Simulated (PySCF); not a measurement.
**FrP: one state, many levels of theory**

State: ³Σ⁻ (triplet), unpaired electrons π ↑↑. Set-up: PySCF, spin-free X2C with a Gaussian nucleus, basis sets Fr cc-pVTZ-X2C, P cc-pVTZ-DK. De refers to Fr + P in their high-spin ground configurations, without counterpoise correction. The functionals are run spin-unrestricted. A positive dipole means Fr(−)P(+).

| Level | Re (Å) | ωe (cm⁻¹) | De (eV) | μ (D) |
| --- | --- | --- | --- | --- |
| UHF | 3.458 | 153 | 0.223 | -11.67 |
| UHF-MP2 | 3.338 | 158 | 0.88 | n/a |
| UHF-SCS-MP2 | 3.360 | 155 | 0.96 | n/a |
| UHF-CCSD | 3.356 | 156 | 0.94 | n/a |
| UHF-CCSD(T) | 3.354 | 155 | 1.00 | n/a |
| LDA | 3.282 | 162 | 1.60 | -7.69 |
| PBE | 3.353 | 152 | 1.39 | -8.05 |
| PW91 | 3.350 | 153 | 1.43 | -8.07 |
| BLYP | 3.420 | 143 | 1.32 | -7.91 |
| r²SCAN | 3.358 | 155 | 1.33 | -9.32 |
| TPSSh | 3.351 | 158 | 1.46 | -9.16 |
| PBE0 | 3.335 | 160 | 1.29 | -9.22 |
| HSE06 | 3.342 | 159 | 1.29 | -9.05 |

The bond length runs from 3.282 Å (LDA) to 3.458 Å (UHF). De spans 0.22 eV (UHF, mean field) to 1.60 eV (LDA, local density). Correlation at CCSD(T) changes the Hartree–Fock bond energy by +0.78 eV; the triples alone change it by +0.06 eV.

Correlated steps freeze 39 core orbitals. These are scalar-relativistic numbers at best; spin–orbit coupling would shift them, the dissociation energy most. The state is the lowest determinant that a PBE0 search found; another state may lie lower at other levels.

The whole job (state search and all levels along the bond) took about 33 min on 2 threads of Arm Neoverse V2 (shared host), peak memory 4.9 GiB.
